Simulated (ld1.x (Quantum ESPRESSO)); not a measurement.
## Scattering properties, ultrasoft potential for Mo

ld1.x (Quantum ESPRESSO) 7.5 input, shortened:

```
&input
   title='Mo', zed=42., rel=1, dft='PZ', iswitch=3,
   config='[Kr] 4d5 5s1 5p0'
 /
 &inputp
   pseudotype=3, tm=.true., lloc=-1, rcloc=2.50,
   nlcc=.true., new_core_ps=.true., rcore=0.95,
   which_augfun='PSQ', rmatch_augfun_nc=.true.
 /
6
5S  1  0   1.00   0.00  2.25  3.00  0.0
5S  1  0   0.00   0.40  2.25  3.00  0.0
5P  2  1   0.00   0.00  4.00  4.50  0.0
5P  2  1   0.00   0.40  4.00  4.50  0.0
4D  3  2   5.00   0.00  1.60  1.95  0.0
4D  3  2   0.00   0.30  1.60  1.95  0.0
 &test
   configts(1)='4d5 5s1 5p0'
 /
```

The phase is arctan(r·u′/u) with u = r·R(r), unwrapped; energies in Ry, scanned from -2 to 5 Ry. A pole is an energy at which the radial function vanishes at the test radius. The pseudo phase is shifted by a multiple of π to meet the all-electron one at the reference energy, and phase errors are pseudo minus all-electron; the curves can meet again beyond the range given. Levels narrower than the energy grid can be missing from the lists of poles.

```
channel  radius (bohr)  reference energy (Ry)  poles, all-electron      poles, pseudo  unbroken range about the reference energy with phases within 0.05 rad  phase error 1 Ry above the reference energy (rad)
      s           4.92                  -0.32          -0.14, 1.87  -0.14, 1.51, 1.90                                                              below 1.5                                             -0.001
      p           4.92                  -0.09           0.31, 2.43   0.31, 1.88, 3.17                                                              below 1.0                                             -0.010
      d           4.92                  -0.29    -0.26, 1.18, 3.54  -0.26, 1.18, 3.54                                                              below 4.9                                             -0.000
```

Phases in the s channel:

```json
{"E (Ry)": "-2.00", "all-electron": "1.415", "pseudo": "1.415"}
{"E (Ry)": "-1.52", "all-electron": "1.387", "pseudo": "1.387"}
{"E (Ry)": "-1.04", "all-electron": "1.328", "pseudo": "1.328"}
{"E (Ry)": "-0.56", "all-electron": "1.047", "pseudo": "1.047"}
{"E (Ry)": "-0.08", "all-electron": "-1.622", "pseudo": "-1.622"}
{"E (Ry)": "0.40", "all-electron": "-1.946", "pseudo": "-1.946"}
{"E (Ry)": "0.88", "all-electron": "-4.012", "pseudo": "-4.014"}
{"E (Ry)": "1.36", "all-electron": "-4.590", "pseudo": "-4.596"}
{"E (Ry)": "1.84", "all-electron": "-4.707", "pseudo": "-7.843"}
{"E (Ry)": "2.32", "all-electron": "-4.784", "pseudo": "-7.921"}
{"E (Ry)": "2.80", "all-electron": "-4.906", "pseudo": "-8.036"}
{"E (Ry)": "3.28", "all-electron": "-5.872", "pseudo": "-8.838"}
{"E (Ry)": "3.76", "all-electron": "-7.630", "pseudo": "-10.760"}
{"E (Ry)": "4.24", "all-electron": "-7.772", "pseudo": "-10.913"}
{"E (Ry)": "4.72", "all-electron": "-7.827", "pseudo": "-10.971"}
```

The calculation behind this needed 0.94 s of wall time on one thread (processor not recorded).
